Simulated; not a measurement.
Species: nanodot Si35H35(vinyl), monohydride site nearest the centre (charge 0, multiplicity 1).

Level of theory: the program with PBE-D3(BJ)/def2-SVP. No frequencies were computed at this level.

Input:
```yaml
crystal:
  periodic: [false, false, false]
  atoms:
    - { symbol: Si, position_ang: [0.261282, 0.222553, -0.066792] }
    - { symbol: Si, position_ang: [-1.12472, -1.157809, 1.309944] }
    - { symbol: Si, position_ang: [-1.11827, 1.606164, -1.446494] }
    - { symbol: Si, position_ang: [1.648649, -1.158297, -1.443633] }
    - { symbol: Si, position_ang: [1.638394, 1.603872, 1.320037] }
    - { symbol: Si, position_ang: [-2.445449, -2.486105, -0.170234] }
    - { symbol: Si, position_ang: [-2.442718, 0.159938, -2.769135] }
    - { symbol: Si, position_ang: [-2.452122, 0.285047, 2.637493] }
    - { symbol: Si, position_ang: [-2.439688, 2.929176, 0.003754] }
    - { symbol: Si, position_ang: [0.208636, -2.482752, -2.772026] }
    - { symbol: Si, position_ang: [0.321252, -2.475673, 2.643451] }
    - { symbol: Si, position_ang: [0.331165, 2.927253, -2.770628] }
    - { symbol: Si, position_ang: [0.185357, 2.923827, 2.642142] }
    - { symbol: Si, position_ang: [2.968569, -2.477477, 0.013088] }
    - { symbol: Si, position_ang: [2.966066, 0.293503, -2.769703] }
    - { symbol: Si, position_ang: [2.961069, 0.156598, 2.645509] }
    - { symbol: Si, position_ang: [2.961116, 2.928665, -0.126296] }
    - { symbol: Si, position_ang: [-3.891427, -1.090894, -1.409312] }
    - { symbol: Si, position_ang: [-3.867118, 1.552653, 1.259223] }
    - { symbol: Si, position_ang: [-1.040795, -3.931008, -1.413066] }
    - { symbol: Si, position_ang: [-1.065496, -1.10828, -4.185198] }
    - { symbol: Si, position_ang: [-1.077658, 1.545286, 4.063721] }
    - { symbol: Si, position_ang: [-1.064128, 4.353558, 1.263394] }
    - { symbol: Si, position_ang: [1.588949, -3.899137, 1.273141] }
    - { symbol: Si, position_ang: [1.580761, -1.101405, 4.068815] }
    - { symbol: Si, position_ang: [1.585272, 1.546604, -4.195761] }
    - { symbol: Si, position_ang: [1.588572, 4.350932, -1.391153] }
    - { symbol: Si, position_ang: [4.391213, -1.094994, 1.26849] }
    - { symbol: Si, position_ang: [4.384943, 1.556021, -1.389696] }
    - { symbol: Si, position_ang: [-5.262882, 0.238473, -0.068132] }
    - { symbol: Si, position_ang: [0.267129, -5.29802, -0.045497] }
    - { symbol: Si, position_ang: [0.253713, 0.220187, -5.575996] }
    - { symbol: Si, position_ang: [0.258189, 0.231177, 5.45151] }
    - { symbol: Si, position_ang: [0.259516, 5.735954, -0.067984] }
    - { symbol: Si, position_ang: [5.771483, 0.228998, -0.065902] }
    - { symbol: H, position_ang: [-3.267061, 1.036663, -3.629618] }
    - { symbol: H, position_ang: [-3.303258, -0.592499, 3.470329] }
    - { symbol: H, position_ang: [-3.28432, 3.775113, -0.867375] }
    - { symbol: H, position_ang: [1.0877, -3.31008, -3.626837] }
    - { symbol: H, position_ang: [-0.550762, -3.324065, 3.486264] }
    - { symbol: H, position_ang: [-0.536943, 3.776771, -3.6145] }
    - { symbol: H, position_ang: [1.053316, 3.762851, 3.496699] }
    - { symbol: H, position_ang: [3.817363, -3.327311, -0.850011] }
    - { symbol: H, position_ang: [3.81959, -0.572406, -3.611747] }
    - { symbol: H, position_ang: [3.798752, 1.027017, 3.498783] }
    - { symbol: H, position_ang: [3.804709, 3.772991, 0.74733] }
    - { symbol: H, position_ang: [-4.725076, -1.929292, -2.30095] }
    - { symbol: H, position_ang: [-4.694047, 2.421966, 2.12511] }
    - { symbol: H, position_ang: [-1.885835, -4.777191, -2.285764] }
    - { symbol: H, position_ang: [-1.929059, -1.97727, -5.013825] }
    - { symbol: H, position_ang: [-1.94806, 2.409461, 4.891287] }
    - { symbol: H, position_ang: [-1.93024, 5.182773, 2.129936] }
    - { symbol: H, position_ang: [2.454949, -4.724644, 2.143839] }
    - { symbol: H, position_ang: [2.441761, -1.971434, 4.899877] }
    - { symbol: H, position_ang: [2.451497, 2.411649, -5.026306] }
    - { symbol: H, position_ang: [2.459478, 5.181093, -2.251515] }
    - { symbol: H, position_ang: [5.224018, -1.955464, 2.137259] }
    - { symbol: H, position_ang: [5.214327, 2.427799, -2.249968] }
    - { symbol: H, position_ang: [-6.178381, 1.05955, -0.878814] }
    - { symbol: H, position_ang: [-6.180949, -0.571867, 0.748865] }
    - { symbol: H, position_ang: [1.078865, -6.244785, -0.828176] }
    - { symbol: H, position_ang: [-0.569008, -6.185187, 0.780667] }
    - { symbol: H, position_ang: [1.066536, -0.587514, -6.500199] }
    - { symbol: H, position_ang: [-0.565042, 1.041182, -6.483241] }
    - { symbol: H, position_ang: [1.079663, 1.059123, 6.349977] }
    - { symbol: H, position_ang: [-0.547009, -0.575186, 6.383366] }
    - { symbol: H, position_ang: [1.06966, 6.660848, 0.741531] }
    - { symbol: H, position_ang: [-0.563725, 6.640887, -0.886862] }
    - { symbol: H, position_ang: [6.695951, 1.041198, 0.742096] }
    - { symbol: H, position_ang: [6.677644, -0.59322, -0.884459] }
    - { symbol: C, position_ang: [-3.443462, -3.609336, 0.966369] }
    - { symbol: C, position_ang: [-4.750919, -3.796382, 0.895] }
    - { symbol: H, position_ang: [-2.888513, -4.150771, 1.724606] }
    - { symbol: H, position_ang: [-5.350995, -3.287181, 0.156284] }
    - { symbol: H, position_ang: [-5.291142, -4.460537, 1.553918] }
basis:
  gaussian: { orbitals: def2-svp }
hamiltonian:
  xc: pbe
  dispersion: d3bj
relax:
  max_steps: 150
  f_tol: 0.02
scf:
  lower_state_search: "off"
```

Output:

```
[...]
9380 factors; their error is unknown
mean field -278191.96855336 eV, -10223.3662790473 hartree, gradient 3.3e-6 eV, S^2 0.000000; 0 other end points of the search recorded, 0 dependent functions left out
reference -278191.96866029 eV, -10223.3662829766 hartree; 270, 270 occupied and 578, 578 virtual orbitals, 9380 factors
relax step   4: F+E_penalty+E_count = -278198.56210794 eV  Δ(F+E_penalty+E_count) = +2.154e-2 eV  max|allowed force component| = 3.296e-1 eV/Å  Δτ_max = 0.1957 Å  (20 SCF iters, rejected (line search))
these checks for a lower state are left out or cut short: stability, starts, cluster_reference, orbital_swaps, neighbouring_geometries, increment
9380 factors; their error is unknown
mean field -278192.00939849 eV, -10223.3677800780 hartree, gradient 3.1e-6 eV, S^2 0.000000; 0 other end points of the search recorded, 0 dependent functions left out
reference -278192.00950540 eV, -10223.3677840069 hartree; 270, 270 occupied and 578, 578 virtual orbitals, 9380 factors
relax step   5: F+E_penalty+E_count = -278198.60482288 eV  Δ(F+E_penalty+E_count) = -2.117e-2 eV  max|allowed force component| = 4.705e-1 eV/Å  Δτ_max = 0.0933 Å  (21 SCF iters, accepted)
these checks for a lower state are left out or cut short: stability, starts, cluster_reference, orbital_swaps, neighbouring_geometries, increment
9380 factors; their error is unknown
mean field evaluation 64: about -278192.0242 eV, gradient 5.4e-4 eV
mean field -278192.02422763 eV, -10223.3683250387 hartree, gradient 3.0e-6 eV, S^2 0.000000; 0 other end points of the search recorded, 0 dependent functions left out
reference -278192.02433453 eV, -10223.3683289672 hartree; 270, 270 occupied and 578, 578 virtual orbitals, 9380 factors
relax step   6: F+E_penalty+E_count = -278198.61937518 eV  Δ(F+E_penalty+E_count) = -1.455e-2 eV  max|allowed force component| = 2.100e-2 eV/Å  Δτ_max = 0.1000 Å  (21 SCF iters, accepted)
these checks for a lower state are left out or cut short: stability, starts, cluster_reference, orbital_swaps, neighbouring_geometries, increment
9380 factors; their error is unknown
mean field -278192.02471810 eV, -10223.3683430631 hartree, gradient 1.4e-6 eV, S^2 0.000000; 0 other end points of the search recorded, 0 dependent functions left out
reference -278192.02482500 eV, -10223.3683469918 hartree; 270, 270 occupied and 578, 578 virtual orbitals, 9380 factors
relax step   7: F+E_penalty+E_count = -278198.61981938 eV  Δ(F+E_penalty+E_count) = -4.442e-4 eV  max|allowed force component| = 3.650e-2 eV/Å  Δτ_max = 0.0210 Å  (15 SCF iters, accepted)
these checks for a lower state are left out or cut short: stability, starts, cluster_reference, orbital_swaps, neighbouring_geometries, increment
9380 factors; their error is unknown
mean field -278192.02511215 eV, -10223.3683575442 hartree, gradient 2.7e-6 eV, S^2 0.000000; 0 other end points of the search recorded, 0 dependent functions left out
reference -278192.02521906 eV, -10223.3683614734 hartree; 270, 270 occupied and 578, 578 virtual orbitals, 9380 factors
relax step   8: F+E_penalty+E_count = -278198.62031285 eV  Δ(F+E_penalty+E_count) = -4.935e-4 eV  max|allowed force component| = 4.274e-2 eV/Å  Δτ_max = 0.0411 Å  (22 SCF iters, accepted)
these checks for a lower state are left out or cut short: stability, starts, cluster_reference, orbital_swaps, neighbouring_geometries, increment
9380 factors; their error is unknown
mean field -278192.02523222 eV, -10223.3683619566 hartree, gradient 2.8e-6 eV, S^2 0.000000; 0 other end points of the search recorded, 0 dependent functions left out
reference -278192.02533914 eV, -10223.3683658860 hartree; 270, 270 occupied and 578, 578 virtual orbitals, 9380 factors
relax step   9: F+E_penalty+E_count = -278198.62066190 eV  Δ(F+E_penalty+E_count) = -3.490e-4 eV  max|allowed force component| = 3.075e-2 eV/Å  Δτ_max = 0.0445 Å  (22 SCF iters, accepted)
these checks for a lower state are left out or cut short: stability, starts, cluster_reference, orbital_swaps, neighbouring_geometries, increment
9380 factors; their error is unknown
mean field -278192.02519842 eV, -10223.3683607146 hartree, gradient 2.9e-6 eV, S^2 0.000000; 0 other end points of the search recorded, 0 dependent functions left out
reference -278192.02530533 eV, -10223.3683646435 hartree; 270, 270 occupied and 578, 578 virtual orbitals, 9380 factors
relax step  10: F+E_penalty+E_count = -278198.62087156 eV  Δ(F+E_penalty+E_count) = -2.097e-4 eV  max|allowed force component| = 2.572e-2 eV/Å  Δτ_max = 0.0427 Å  (22 SCF iters, accepted)
these checks for a lower state are left out or cut short: stability, starts, cluster_reference, orbital_swaps, neighbouring_geometries, increment
9380 factors; their error is unknown
mean field evaluation 96: about -278192.0238 eV, gradient 6.1e-1 eV
mean field -278192.02508426 eV, -10223.3683565195 hartree, gradient 2.6e-6 eV, S^2 0.000000; 0 other end points of the search recorded, 0 dependent functions left out
reference -278192.02519116 eV, -10223.3683604479 hartree; 270, 270 occupied and 578, 578 virtual orbitals, 9380 factors
relax step  11: F+E_penalty+E_count = -278198.62100450 eV  Δ(F+E_penalty+E_count) = -1.329e-4 eV  max|allowed force component| = 2.200e-2 eV/Å  Δτ_max = 0.0192 Å  (15 SCF iters, accepted)
these checks for a lower state are left out or cut short: stability, starts, cluster_reference, orbital_swaps, neighbouring_geometries, increment
9380 factors; their error is unknown
mean field -278192.02496513 eV, -10223.3683521415 hartree, gradient 2.7e-6 eV, S^2 0.000000; 0 other end points of the search recorded, 0 dependent functions left out
reference -278192.02507202 eV, -10223.3683560695 hartree; 270, 270 occupied and 578, 578 virtual orbitals, 9380 factors
relax step  12: F+E_penalty+E_count = -278198.62108746 eV  Δ(F+E_penalty+E_count) = -8.296e-5 eV  max|allowed force component| = 1.265e-2 eV/Å  Δτ_max = 0.0120 Å  (14 SCF iters, accepted)
Total energy: -278198.62119435 eV, -10223.6107590940 hartree
Atom 0 at     0.273647     0.223076    -0.077143 Å, force    -0.000195    -0.000929     0.000372 eV/Å
Atom 1 at    -1.084321    -1.142481     1.261896 Å, force     0.000660     0.000383    -0.000201 eV/Å
Atom 2 at    -1.092712     1.570304    -1.430471 Å, force     0.002362    -0.000451    -0.000711 eV/Å
Atom 3 at     1.636323    -1.128103    -1.431034 Å, force    -0.001848     0.001248     0.000235 eV/Å
Atom 4 at     1.615507     1.579921     1.290981 Å, force    -0.001501    -0.001042     0.000634 eV/Å
Atom 5 at    -2.451876    -2.515528    -0.077877 Å, force    -0.003620     0.002136    -0.000438 eV/Å
Atom 6 at    -2.441165     0.194159    -2.784664 Å, force    -0.001079     0.001111     0.000387 eV/Å
Atom 7 at    -2.459428     0.196675     2.623841 Å, force     0.001597     0.000495    -0.000971 eV/Å
Atom 8 at    -2.456419     2.919614    -0.065916 Å, force    -0.001201    -0.001059     0.000524 eV/Å
Atom 9 at     0.282388    -2.489380    -2.792257 Å, force     0.002709     0.001511     0.001025 eV/Å
Atom 10 at     0.273298    -2.497140     2.627536 Å, force    -0.001415     0.001029    -0.000009 eV/Å
Atom 11 at     0.267739     2.936553    -2.781484 Å, force    -0.001047     0.000171     0.001489 eV/Å
Atom 12 at     0.236523     2.921825     2.647735 Å, force     0.001445    -0.000285    -0.001783 eV/Å
Atom 13 at     2.989892    -2.485663    -0.064704 Å, force     0.000321     0.000005    -0.000961 eV/Å
Atom 14 at     2.991296     0.244581    -2.780106 Å, force     0.001037    -0.001337     0.000105 eV/Å
Atom 15 at     2.969320     0.214535     2.649486 Å, force     0.000949     0.001176    -0.000391 eV/Å
Atom 16 at     2.970457     2.945640    -0.065326 Å, force     0.000703     0.000354     0.000564 eV/Å
Atom 17 at    -3.821019    -1.159415    -1.433389 Å, force     0.001676     0.001830    -0.002434 eV/Å
Atom 18 at    -3.832904     1.554345     1.274279 Å, force    -0.000536    -0.001137    -0.001219 eV/Å
Atom 19 at    -1.074246    -3.859888    -1.440391 Å, force    -0.001627    -0.002302     0.001280 eV/Å
Atom 20 at    -1.073357    -1.138322    -4.165418 Å, force     0.000693    -0.000578    -0.000763 eV/Å
Atom 21 at    -1.118510     1.553764     4.007201 Å, force    -0.000220    -0.001681     0.000681 eV/Å
Atom 22 at    -1.109865     4.298228     1.289481 Å, force     0.000719     0.000197     0.000237 eV/Å
Atom 23 at     1.632074    -3.868408     1.276574 Å, force     0.000236     0.000265     0.001154 eV/Å
Atom 24 at     1.610445    -1.142503     4.015852 Å, force    -0.000211    -0.000433    -0.000421 eV/Å
Atom 25 at     1.628720     1.589397    -4.154613 Å, force     0.000322    -0.000318    -0.000256 eV/Å
Atom 26 at     1.608767     4.313715    -1.417415 Å, force    -0.000469    -0.000326    -0.001004 eV/Å
Atom 27 at     4.353877    -1.127242     1.294323 Å, force    -0.000186     0.000349     0.000547 eV/Å
Atom 28 at     4.354634     1.595893    -1.412969 Å, force    -0.000011     0.000553    -0.000352 eV/Å
Atom 29 at    -5.197035     0.235372    -0.121689 Å, force    -0.004139     0.000298     0.003599 eV/Å
Atom 30 at     0.271301    -5.233484    -0.078556 Å, force     0.001383    -0.001126     0.000351 eV/Å
Atom 31 at     0.277804     0.230891    -5.526700 Å, force    -0.000281    -0.000198    -0.000882 eV/Å
Atom 32 at     0.240438     0.204422     5.380206 Å, force     0.000613     0.001020     0.001231 eV/Å
Atom 33 at     0.245256     5.674500    -0.060270 Å, force    -0.000136     0.000894     0.000528 eV/Å
Atom 34 at     5.720980     0.238932    -0.054262 Å, force     0.000094    -0.000694     0.000022 eV/Å
Atom 35 at    -3.309344     1.085610    -3.644152 Å, force     0.000112    -0.000710    -0.000093 eV/Å
Atom 36 at    -3.316209    -0.709718     3.477870 Å, force     0.000052    -0.000080    -0.000287 eV/Å
Atom 37 at    -3.319707     3.778149    -0.962914 Å, force     0.000324     0.000060     0.000275 eV/Å
Atom 38 at     1.184166    -3.346092    -3.652340 Å, force    -0.000329     0.000457    -0.000871 eV/Å
Atom 39 at    -0.625019    -3.364158     3.482311 Å, force     0.000756    -0.000357    -0.000067 eV/Å
Atom 40 at    -0.626539     3.797946    -3.644584 Å, force     0.000158    -0.000235    -0.000132 eV/Å
Atom 41 at     1.123513     3.781534     3.520072 Å, force    -0.001085     0.000007     0.000534 eV/Å
Atom 42 at     3.858876    -3.342004    -0.958164 Å, force    -0.000350    -0.000024    -0.000368 eV/Å
Atom 43 at     3.861059    -0.642765    -3.641948 Å, force    -0.000252     0.000156    -0.000287 eV/Å
Atom 44 at     3.825750     1.109040     3.517329 Å, force    -0.000132     0.000023     0.000429 eV/Å
Atom 45 at     3.826339     3.812016     0.831071 Å, force    -0.000378    -0.000051    -0.000011 eV/Å
Atom 46 at    -4.671862    -2.035744    -2.326419 Å, force     0.001038    -0.000008    -0.000122 eV/Å
Atom 47 at    -4.687732     2.434562     2.158529 Å, force     0.000387    -0.000679    -0.000229 eV/Å
Atom 48 at    -1.953778    -4.714867    -2.325425 Å, force     0.000672    -0.000051    -0.000190 eV/Å
Atom 49 at    -1.948667    -2.024895    -5.022709 Å, force    -0.000601     0.000451     0.000431 eV/Å
Atom 50 at    -2.007333     2.433368     4.857910 Å, force    -0.000197    -0.000062     0.000064 eV/Å
Atom 51 at    -2.000475     5.144494     2.171413 Å, force     0.000037    -0.000063    -0.000195 eV/Å
Atom 52 at     2.514963    -4.719303     2.161871 Å, force    -0.000123     0.000025     0.000129 eV/Å
Atom 53 at     2.493764    -2.025104     4.869111 Å, force    -0.000231    -0.000206    -0.000134 eV/Å
Atom 54 at     2.508206     2.478820    -5.004656 Å, force    -0.000217     0.000259     0.000127 eV/Å
Atom 55 at     2.490259     5.170657    -2.298219 Å, force    -0.000249     0.000222    -0.000190 eV/Å
Atom 56 at     5.207268    -2.008756     2.178524 Å, force    -0.000131     0.000023     0.000174 eV/Å
Atom 57 at     5.209247     2.484273    -2.289098 Å, force    -0.000562    -0.000012    -0.000209 eV/Å
Atom 58 at    -6.009234     1.132495    -1.024622 Å, force     0.000786    -0.000620     0.000698 eV/Å
Atom 59 at    -6.156343    -0.581793     0.708921 Å, force     0.002301     0.002394    -0.003381 eV/Å
Atom 60 at     1.128364    -6.136400    -0.931856 Å, force     0.000044    -0.000044    -0.000070 eV/Å
Atom 61 at    -0.602223    -6.102551     0.794676 Å, force     0.000286    -0.000056    -0.000032 eV/Å
Atom 62 at     1.146090    -0.628870    -6.412961 Å, force    -0.000145     0.000254    -0.000131 eV/Å
Atom 63 at    -0.588610     1.096412    -6.409174 Å, force    -0.000311    -0.000389     0.000402 eV/Å
Atom 64 at     1.096861     1.073192     6.269298 Å, force    -0.000167    -0.000860    -0.000285 eV/Å
Atom 65 at    -0.621657    -0.668274     6.259950 Å, force    -0.000178    -0.000058    -0.000305 eV/Å
Atom 66 at     1.105975     6.559100     0.808716 Å, force     0.000277     0.000111    -0.000385 eV/Å
Atom 67 at    -0.621162     6.558079    -0.924659 Å, force     0.000233    -0.000357     0.000285 eV/Å
Atom 68 at     6.599022     1.104282     0.816802 Å, force     0.000023     0.000207    -0.000246 eV/Å
Atom 69 at     6.611352    -0.620723    -0.918448 Å, force    -0.000081     0.000343     0.000075 eV/Å
Atom 70 at    -3.465481    -3.613021     1.071754 Å, force    -0.007296    -0.010441     0.005715 eV/Å
Atom 71 at    -4.811886    -3.698665     1.072015 Å, force     0.005136    -0.005390     0.005690 eV/Å
Atom 72 at    -2.895169    -4.226034     1.796979 Å, force    -0.012649     0.009266    -0.008321 eV/Å
Atom 73 at    -5.435975    -3.113467     0.373378 Å, force     0.010250    -0.006784     0.010814 eV/Å
Atom 74 at    -5.353702    -4.359712     1.771407 Å, force     0.004997     0.012146    -0.011471 eV/Å
Dipole moment:    -0.140096    -0.120572     0.069506 e Å
Checks for a lower state left out: stability, starts, cluster_reference, orbital_swaps, neighbouring_geometries, increment
```

Cost: around 40 core-minutes (rough).
